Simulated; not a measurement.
Reactions of C4H7B, SMILES `C#CB(C)C`.

Program: an electronic-structure code. Geometries: PBE0-D4/def2-TZVP. ΔE: electronic, gas phase. CBS: MP2 limit from def2 TZ/QZ plus the TZ coupled-cluster correction, frozen cores. This one scheme is used for every species. For Ge, Se outer-core shells are correlated without core-valence functions, which leaves a few kJ/mol of doubt a bond. Scalar relativity is left out up to krypton. Each species was taken in one conformer, which may not be the lowest.

(1) Order these by ΔE at CCSD(T)/CBS, lowest first. (Best estimate.)
A. `C#CB(C)C` + `[OH][GeH2][SiH3]` → `C#C[O][GeH2][SiH3]` + `CBC`
B. `C#CB(C)C` + `C[SeH]` → `C#C[Se]C` + `CBC`
C. `C#CB(C)C` + CH₃SH → `CSB(C)C` + `C#C`
D. `C#CB(C)C` + H₂O → `CB(C)O` + `C#C`

Largest T1 diagnostic: 0.013, for `C#C[O][GeH2][SiH3]`.

Results:

(1) D (-82.7 kJ/mol), C (-41.5 kJ/mol), B (+87.3 kJ/mol), A (+135.4 kJ/mol).

Wall-clock times of runs on species here: PBE0-D4/def2-TZVP vibrational analysis (11 runs), 0.8 s to 5.2 min each. They ran on 2 to 4 threads of Arm Neoverse V1 or Intel Xeon 6975P-C (where recorded). Some shared hosts; development build.
